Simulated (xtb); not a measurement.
SSn, singlet, from a rough starting geometry (GFN-xTB shapes and energies of metal compounds can be far from the true ones).

Input for xtb:
```
$ xtb mol.xyz --gfn 2 --opt vtight --json

# file mol.xyz
2

Sn     0.05232187     0.01778548    -1.11655594
S     -0.05675434     0.07834460     1.11356606
```

### Question
What does this run give for the total energy at the end of the optimisation, HOMO-LUMO gap, dipole moment?

### Answer

```
Quantity                                            Value
-------------------------------------------  ------------
total energy at the end of the optimisation  -5.412207 Ha
HOMO-LUMO gap                                     2.84 eV
dipole moment                                      7.70 D
```
